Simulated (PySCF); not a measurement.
PySCF input for hexamethyldisiloxane (C6H18OSi2), SMILES C[Si](C)(C)O[Si](C)(C)C, B3LYP-D3(BJ)/def2-SVP. Geometry: B3LYP-D3(BJ)/def2-SVP. One conformer was computed; it need not be the lowest.

```python
import numpy as np
from pyscf import gto, scf, dft, df
from pyscf.hessian import thermo

mol = gto.M(
    atom='''
    C    -0.52841093   -2.66338731   -1.51079385
    Si   -0.00153154   -1.58022232   -0.07273414
    C     1.73347753   -2.03117285    0.49731323
    C    -1.21312867   -1.74085164    1.36044913
    O     0.00000001    0.00000000   -0.61379529
    Si    0.00153154    1.58022231   -0.07273414
    C     0.52841100    2.66338731   -1.51079383
    C    -1.73347755    2.03117285    0.49731317
    C     1.21312861    1.74085165    1.36044917
    H    -0.53728973   -3.72874510   -1.22702671
    H    -1.53981372   -2.39323570   -1.85513791
    H     0.16073870   -2.54308557   -2.36231022
    H     1.78624858   -3.08095895    0.83066948
    H     2.05126521   -1.39301297    1.33776866
    H     2.46007689   -1.89805029   -0.32077037
    H    -1.26639155   -2.77969069    1.72619377
    H    -0.91142166   -1.10342281    2.20807941
    H    -2.22743298   -1.43714218    1.05418198
    H     1.53981379    2.39323570   -1.85513785
    H     0.53728977    3.72874509   -1.22702669
    H    -0.16073861    2.54308556   -2.36231023
    H    -1.78624862    3.08095895    0.83066940
    H    -2.46007688    1.89805028   -0.32077048
    H    -2.05126527    1.39301297    1.33776857
    H     1.26639148    2.77969069    1.72619382
    H     2.22743293    1.43714219    1.05418207
    H     0.91142157    1.10342281    2.20807945
    ''',
    basis='def2-SVP',
    charge=0,
    spin=0,
    max_memory=1600,
    verbose=3,
)
mf = dft.RKS(mol, xc='b3lyp').density_fit(auxbasis='def2-universal-jkfit')
mf.disp = 'd3bj'
mf.grids.level = 3
mf.conv_tol = 1e-11
mf.max_cycle = 100
mf.kernel()

# [left out here: the lines that compute and print the analytic Hessian (its translational invariance restored by hand, since the grid's response is missing), thermochemistry and intensities]
```

Program output:

```
[...]
Mode                                66                  67                  68
Irrep
Freq [cm^-1]                     3113.1983           3115.0318           3115.0854
Reduced mass [au]                   1.1017              1.1020              1.1021
Force const [Dyne/A]                6.2914              6.3002              6.3013
Char temp [K]                    4479.1992           4481.8372           4481.9143
Normal mode                   x     y     z       x     y     z       x     y     z
       0   C                -0.00  0.02 -0.02    0.01 -0.02  0.01   -0.01  0.03 -0.02
       1  Si                -0.00 -0.00 -0.00   -0.00 -0.00 -0.00    0.00  0.00  0.00
       2   C                -0.02 -0.05  0.02   -0.01 -0.02  0.01    0.00  0.01  0.00
       3   C                -0.00 -0.02 -0.00   -0.04  0.01 -0.03    0.04 -0.00  0.03
       4   O                 0.00  0.00 -0.00    0.00  0.00  0.00    0.00  0.00 -0.00
       5  Si                 0.00  0.00 -0.00   -0.00 -0.00  0.00   -0.00 -0.00  0.00
       6   C                 0.00 -0.02 -0.02    0.01 -0.02 -0.01    0.01 -0.03 -0.02
       7   C                 0.02  0.05  0.02   -0.01 -0.02 -0.01   -0.00 -0.01  0.00
       8   C                 0.00  0.02 -0.00   -0.04  0.01  0.03   -0.04  0.00  0.03
       9   H                -0.00 -0.21  0.05    0.00  0.23 -0.06   -0.00 -0.26  0.07
      10   H                 0.10 -0.02  0.03   -0.17  0.04 -0.06    0.17 -0.04  0.06
      11   H                -0.09 -0.01  0.10    0.04  0.00 -0.05   -0.07 -0.01  0.08
      12   H                -0.03  0.43 -0.13   -0.01  0.19 -0.06    0.01 -0.10  0.03
      13   H                 0.04  0.09  0.13    0.02  0.03  0.05   -0.03 -0.05 -0.07
      14   H                 0.21  0.03 -0.24    0.10  0.02 -0.11   -0.02 -0.00  0.02
      15   H                 0.01  0.14 -0.05   -0.02 -0.18  0.06    0.01  0.10 -0.03
      16   H                 0.04  0.08  0.11    0.06  0.14  0.18   -0.08 -0.18 -0.24
      17   H                -0.01  0.00 -0.00    0.42 -0.13  0.13   -0.40  0.12 -0.12
      18   H                -0.10  0.02  0.03   -0.17  0.04  0.06   -0.18  0.04  0.06
      19   H                 0.00  0.21  0.05    0.00  0.22  0.06    0.00  0.27  0.07
      20   H                 0.09  0.01  0.10    0.04  0.00  0.04    0.07  0.01  0.08
      21   H                 0.03 -0.43 -0.13   -0.01  0.18  0.06   -0.01  0.11  0.03
      22   H                -0.21 -0.03 -0.24    0.10  0.01  0.11    0.02  0.00  0.02
      23   H                -0.04 -0.09  0.13    0.02  0.03 -0.05    0.03  0.05 -0.07
      24   H                -0.01 -0.14 -0.05   -0.02 -0.18 -0.06   -0.01 -0.10 -0.03
      25   H                 0.01 -0.00 -0.00    0.41 -0.12 -0.12    0.41 -0.13 -0.12
      26   H                -0.04 -0.08  0.11    0.06  0.14 -0.17    0.08  0.19 -0.24
Mode                                69                  70                  71
Irrep
Freq [cm^-1]                     3116.4009           3116.9384           3117.9421
Reduced mass [au]                   1.1019              1.1017              1.1020
Force const [Dyne/A]                6.3052              6.3060              6.3119
Char temp [K]                    4483.8070           4484.5804           4486.0244
Normal mode                   x     y     z       x     y     z       x     y     z
       0   C                -0.00  0.04 -0.03    0.01 -0.04  0.03    0.01 -0.01  0.01
       1  Si                -0.00  0.00 -0.00    0.00 -0.00  0.00    0.00  0.00  0.00
       2   C                 0.00  0.02  0.01   -0.01 -0.02  0.00   -0.01  0.02  0.05
       3   C                -0.02  0.02 -0.02    0.03 -0.02  0.02    0.01 -0.01  0.01
       4   O                 0.00 -0.00  0.00    0.00 -0.00 -0.00    0.00 -0.00 -0.00
       5  Si                -0.00  0.00  0.00   -0.00  0.00  0.00    0.00  0.00 -0.00
       6   C                -0.00  0.04  0.03   -0.01  0.04  0.03    0.01 -0.01 -0.01
       7   C                 0.00  0.02 -0.01    0.01  0.02  0.00   -0.01  0.02 -0.05
       8   C                -0.02  0.02  0.02   -0.03  0.02  0.02    0.01 -0.01 -0.01
       9   H                -0.00 -0.40  0.10    0.00  0.38 -0.10    0.00  0.12 -0.03
      10   H                 0.19 -0.05  0.06   -0.20  0.05 -0.06   -0.10  0.02 -0.03
      11   H                -0.15 -0.02  0.18    0.13  0.02 -0.16    0.02  0.00 -0.02
      12   H                 0.01 -0.12  0.04   -0.01  0.16 -0.05   -0.00 -0.01  0.01
      13   H                -0.06 -0.12 -0.16    0.02  0.04  0.06   -0.14 -0.27 -0.35
      14   H                 0.05  0.01 -0.06    0.06  0.01 -0.07    0.29  0.06 -0.32
      15   H                -0.01 -0.17  0.06    0.01  0.19 -0.07    0.01  0.08 -0.03
      16   H                 0.02  0.05  0.05   -0.03 -0.07 -0.08   -0.01 -0.02 -0.03
      17   H                 0.25 -0.07  0.07   -0.30  0.09 -0.09   -0.12  0.04 -0.04
      18   H                 0.19 -0.04 -0.06    0.20 -0.05 -0.06   -0.10  0.02  0.03
      19   H                -0.00 -0.40 -0.10   -0.00 -0.38 -0.10    0.00  0.12  0.03
      20   H                -0.15 -0.02 -0.18   -0.13 -0.02 -0.16    0.02  0.00  0.02
      21   H                 0.01 -0.12 -0.04    0.01 -0.16 -0.05   -0.00 -0.01 -0.01
      22   H                 0.05  0.01  0.06   -0.06 -0.01 -0.07    0.29  0.06  0.32
      23   H                -0.06 -0.12  0.16   -0.02 -0.04  0.06   -0.13 -0.27  0.34
      24   H                -0.01 -0.17 -0.06   -0.01 -0.19 -0.07    0.01  0.08  0.03
      25   H                 0.25 -0.07 -0.07    0.30 -0.09 -0.09   -0.12  0.04  0.04
      26   H                 0.02  0.05 -0.05    0.03  0.07 -0.08   -0.01 -0.02  0.03
Mode                                72                  73                  74
Irrep
Freq [cm^-1]                     3118.0875           3119.7718           3119.8526
Reduced mass [au]                   1.1019              1.1021              1.1021
Force const [Dyne/A]                6.3119              6.3199              6.3201
Char temp [K]                    4486.2337           4488.6570           4488.7733
Normal mode                   x     y     z       x     y     z       x     y     z
       0   C                -0.01  0.01 -0.00    0.06 -0.00 -0.02   -0.06  0.00  0.02
       1  Si                 0.00 -0.00 -0.00    0.00 -0.00 -0.00   -0.00  0.00  0.00
       2   C                 0.01 -0.02 -0.05    0.00 -0.00 -0.01   -0.00 -0.00  0.01
       3   C                 0.00 -0.01 -0.00    0.00 -0.00  0.00   -0.00  0.00 -0.00
       4   O                -0.00  0.00  0.00    0.00 -0.00  0.00    0.00 -0.00 -0.00
       5  Si                -0.00  0.00 -0.00   -0.00  0.00 -0.00   -0.00  0.00 -0.00
       6   C                 0.01 -0.01 -0.00   -0.06  0.00 -0.02   -0.06  0.00 -0.02
       7   C                -0.01  0.02 -0.05   -0.00  0.00 -0.01   -0.00 -0.00 -0.01
       8   C                -0.00  0.01 -0.00   -0.00  0.00  0.00   -0.00  0.00  0.00
       9   H                -0.00 -0.04  0.01    0.01 -0.03  0.00   -0.01  0.02 -0.00
      10   H                 0.10 -0.03  0.03   -0.40  0.11 -0.14    0.42 -0.11  0.15
      11   H                 0.03  0.01 -0.04   -0.30 -0.05  0.37    0.30  0.05 -0.38
      12   H                -0.00  0.04 -0.02    0.00 -0.02  0.00   -0.00  0.04 -0.01
      13   H                 0.14  0.28  0.37    0.02  0.04  0.05   -0.01 -0.02 -0.02
      14   H                -0.28 -0.06  0.31   -0.06 -0.01  0.07    0.05  0.01 -0.05
      15   H                 0.00  0.08 -0.03    0.00  0.03 -0.01   -0.00 -0.03  0.01
      16   H                 0.02  0.03  0.05   -0.00 -0.00 -0.00    0.00  0.01  0.01
      17   H                -0.04  0.01 -0.01   -0.04  0.01 -0.01    0.05 -0.01  0.01
      18   H                -0.10  0.03  0.03    0.41 -0.11 -0.15    0.41 -0.11 -0.15
      19   H                 0.00  0.04  0.01   -0.01  0.03  0.00   -0.01  0.02  0.00
      20   H                -0.03 -0.01 -0.04    0.30  0.05  0.38    0.29  0.05  0.37
      21   H                 0.00 -0.04 -0.02   -0.00  0.02  0.00   -0.00  0.04  0.01
      22   H                 0.28  0.06  0.31    0.06  0.01  0.07    0.05  0.01  0.05
      23   H                -0.14 -0.29  0.37   -0.02 -0.04  0.05   -0.01 -0.02  0.02
      24   H                -0.00 -0.08 -0.03   -0.00 -0.03 -0.01   -0.00 -0.03 -0.01
      25   H                 0.04 -0.01 -0.01    0.04 -0.01 -0.01    0.05 -0.01 -0.01
      26   H                -0.02 -0.03  0.05    0.00  0.00 -0.00    0.00  0.01 -0.01
temperature 298.1500 [K]
pressure 101325.00 [Pa]
Rotational constants [GHz] 1.59074 0.67954 0.67440
Symmetry number 2
Zero-point energy (ZPE) 0.22539 [Eh]   591772.802 [J/mol]
                           tot       elec      trans        rot        vib
Entropy [J/mol/K]       529.363      0.000    172.226    121.713    235.424
Cv [J/mol/K]            242.796      0.000     12.472     12.472    217.853
Cp [J/mol/K]            251.111      0.000     20.786     12.472    217.853
Internal energy [J/mol]                      3718.434   3718.434 627581.756
Internal energy [Eh]   -893.28557  -893.52744
Enthalpy [J/mol]                             6197.391   3718.434 627581.756
Enthalpy [Eh]          -893.28463
Gibbs free energy [J/mol]                  -45151.758 -32570.313 557390.129
Gibbs free energy [Eh] -893.34474
mode   freq/cm-1   IR/(km/mol)
   1       21.63         0.002
   2       44.91         0.651
   3       65.54         0.291
   4      143.83         0.017
   5      146.60         0.000
   6      161.90         0.072
   7      161.99         0.003
   8      165.23         0.035
   9      170.11         0.248
  10      174.41         0.071
  11      178.11         0.000
  12      180.39         0.025
  13      200.89         0.349
  14      207.94         1.112
  15      230.95         9.800
  16      238.82         0.002
  17      245.49         0.666
  18      319.28        14.456
  19      321.79        26.587
  20      527.37         6.568
  21      610.21         7.600
  22      662.58         5.490
  23      672.73         0.002
  24      673.94         0.004
  25      681.54         0.224
  26      683.30         8.737
  27      687.42         3.593
  28      691.12         5.516
  29      756.91         0.501
  30      760.84         6.052
  31      768.14        42.972
  32      771.86        38.971
  33      841.60       190.078
  34      852.64        14.335
  35      853.47         0.001
  36      863.48       226.776
  37      866.09       213.831
  38      905.23        16.173
  39     1043.51       696.831
  40     1268.64         0.643
  41     1268.67        10.915
  42     1269.74        70.217
  43     1270.70        73.041
  44     1274.73        53.052
  45     1277.59         3.318
  46     1423.91         0.723
  47     1424.93         0.000
  48     1428.75         0.000
  49     1429.67         0.681
  50     1431.10         0.173
  51     1431.16         0.050
  52     1436.11         1.380
  53     1436.27         5.052
  54     1439.85         0.213
  55     1441.77         5.345
  56     1446.97        14.525
  57     1448.73         1.998
  58     3022.77         3.893
  59     3022.97         3.088
  60     3024.60         6.320
  61     3024.85         6.307
  62     3026.82         4.542
  63     3027.08         0.251
  64     3109.37        17.926
  65     3109.93         0.346
  66     3112.90        13.112
  67     3113.20         0.000
  68     3115.03        10.182
  69     3115.09         1.199
  70     3116.40        36.006
  71     3116.94        11.731
  72     3117.94         0.056
  73     3118.09        12.932
  74     3119.77         2.870
  75     3119.85        17.653
max |gradient| / (hartree/bohr): 2.3506252008740117e-05
APT charges: [-0.3819  1.7906 -0.3918 -0.3974 -1.395   1.7907 -0.3819 -0.3918 -0.3974
  0.0044  0.01    0.0111  0.0071  0.01    0.0094  0.0098  0.0059  0.0103
  0.01    0.0044  0.0111  0.0071  0.0094  0.01    0.0098  0.0103  0.0059]
```

The run converged.

Cost: around 30 core-minutes (rough).
